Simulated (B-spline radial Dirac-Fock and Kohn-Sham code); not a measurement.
**Md⁵¹⁺: scattering cross sections and density moments**

System: mendelevium as Md⁵¹⁺ in the configuration [Kr] 4d10 4f4.

These are calculated numbers from a B-spline atomic structure program; the model is configuration-average Dirac-Fock orbitals.

* Sum of ⟨r⟩: 8.763 bohr
* Sum of ⟨r²⟩: 2.287 bohr²
* Sum of ⟨1/r⟩: 848.55 per bohr
* Langevin diamagnetic susceptibility: -1.81 × 10⁻⁶ cm³/mol
* Lamb shielding (α²/3)Σ⟨1/r⟩: 15060 ppm

Coherent scattering is the Thomson cross section weighted by f₀², without anomalous dispersion; incoherent scattering is Klein-Nishina weighted by S. The Lamb formula is the non-relativistic shielding expression. Electron correlation is left out. A dash stands where the photon energy is too low for the impulse approximation behind that column.

```tsv
hν (keV)	coherent (b)	incoherent (b)	incoherent per electron (b)
1	1659	–	–
5	1576	–	–
10	1359	–	–
17.4793	980.9	–	–
20	871.3	6.115	0.122
50	300.6	13.37	0.267
100	106.1	16.86	0.337
1000	1.754	10.28	0.206
```

Incoherent scattering overtakes coherent scattering between 100 and 1000 keV.
